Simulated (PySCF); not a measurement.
MP2, SCS-MP2 and SOS-MP2 from spin components

System: C5H5, charge +1, a five-membered ring with one CH2 group and one carbon without hydrogen beside it (not the cyclopentadienyl cation with one H on each carbon), run as a singlet with no other spin state compared, geometry from GFN2-xTB (a state made from the parent by changing its charge). Level: MP2/6-31G** (PySCF). Sums are taken with unrounded values, so a last digit can differ.

The PySCF input:
```python
from pyscf import gto, scf, mp

mol = gto.M(
    atom='''
C    -0.53205616   -0.86345666    0.14388559
C     0.60418263   -1.18011352   -0.35438501
C     1.05943595    0.25463779   -0.27272510
C     0.08461013    1.12149630    0.09047123
C    -1.19724398    0.37659824    0.36352611
H     1.17786828   -2.03625580   -0.63843588
H     2.10066614    0.46260954   -0.46133939
H     0.18898738    2.18084087    0.24823848
H    -2.00355871    0.58350347   -0.34606612
H    -1.57753439    0.55432895    1.37296595
''',
    basis='6-31g**',
    charge=1,
    verbose=4,
)

mf = scf.RHF(mol)
mf.kernel()

pt = mp.MP2(mf)
pt.kernel()
print('E(MP2) = %.10f' % pt.e_tot)
```

It gave an SCF energy of -191.839963 Eh, a same-spin correlation energy of -0.159738 Eh and an opposite-spin one of -0.485708 Eh.

**Question.** Work out the MP2, SCS-MP2 (6/5 and 1/3) and SOS-MP2 (1.3 and 0) correlation and total energies.

**Answer.** MP2: -0.485708 + (-0.159738) = -0.645446 Eh, total -192.485409 Eh, as the program printed. SCS-MP2: 1.2 × (-0.485708) + (-0.159738)/3 = -0.636095 Eh, total -192.476059 Eh. SOS-MP2: 1.3 × (-0.485708) = -0.631420 Eh, total -192.471383 Eh. Opposite spins carry 75 % of the MP2 correlation; same-spin pairs are already kept apart by exchange.
